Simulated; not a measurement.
The numbers below are computed, except where a source is named.
Fm18+, configuration [Hg] 5f2 (the NIST ground configuration).

Level of theory: scalar-relativistic Kohn-Sham, LDA (Slater exchange, Perdew-Zunger correlation), spin-polarised, spherical densities, finite nucleus; open shells are filled with parallel spins first (spin-orbit coupling, left out, can overturn this in heavy ions); Fermi nuclear charge, rms radius 5.89 fm (estimated from 0.836 A^(1/3) + 0.57 fm) (a radial shooting solver on a logarithmic mesh with Libxc functionals).

Energy parts (eV):
| part | energy |
|---|---|
| total | -940850.68 |
| kinetic | 1149770.38 |
| electron-nucleus | -2390024.35 |
| Hartree | 313499.05 |
| exchange-correlation | -14095.75 |

Orbitals (lengths in bohr, moments of r in powers of bohr):
| orbital | occ. | eigenvalue (eV) | <r^4> |
|---|---|---|---|
| 1s up | 1 | -142845.8 | 1.242e-07 |
| 1s down | 1 | -142845.8 | 1.242e-07 |
| 2s up | 1 | -27919.27 | 0.00001627 |
| 2s down | 1 | -27919.24 | 0.00001627 |
| 2p up | 3 | -22531.25 | 0.00001626 |
| 2p down | 3 | -22531.22 | 0.00001626 |
| 3s up | 1 | -7521.966 | 0.0005718 |
| 3s down | 1 | -7521.486 | 0.0005718 |
| 3p up | 3 | -6054.230 | 0.0007309 |
| 3p down | 3 | -6053.727 | 0.0007309 |
| 3d up | 5 | -4938.532 | 0.0005714 |
| 3d down | 5 | -4938.119 | 0.0005714 |
| 4s up | 1 | -2285.540 | 0.01103 |
| 4s down | 1 | -2285.198 | 0.01103 |
| 4p up | 3 | -1806.679 | 0.01602 |
| 4p down | 3 | -1806.355 | 0.01601 |
| 4d up | 5 | -1381.563 | 0.01955 |
| 4d down | 5 | -1381.201 | 0.01953 |
| 4f up | 7 | -952.5847 | 0.01948 |
| 4f down | 7 | -952.0863 | 0.01945 |
| 5s up | 1 | -810.3318 | 0.1679 |
| 5s down | 1 | -808.8806 | 0.1674 |
| 5p up | 3 | -651.6677 | 0.2684 |
| 5p down | 3 | -649.9478 | 0.2678 |
| 5d up | 5 | -498.9777 | 0.4327 |
| 5d down | 5 | -497.1027 | 0.4323 |
| 5f up | 2 | -349.8583 | 0.8239 |
| 5f down | 0 | -347.9414 | 0.8274 |
| 6s up | 1 | -378.8213 | 1.933 |
| 6s down | 1 | -377.2002 | 1.946 |

The highest occupied level is 5f up at -349.86 eV. The spin density at the nucleus is -22.91 e/bohr^3 (1s 0.14, 2s -3.60, 3s -14.22, 4s 9.18, 5s -43.17, 6s 28.76). The density falls to 0.001 e/bohr^3 at r = 2.02 bohr. Summed over all electrons, <r^2> = 16.54 bohr^2, which gives a Langevin (diamagnetic) susceptibility term of -13.1 x 10^-6 cm^3/mol.

Run on one thread of a shared host, so times are rough (Arm Neoverse N1): 0.39 s of CPU time, 0.39 s wall, 15 iterations on 2189 mesh points.
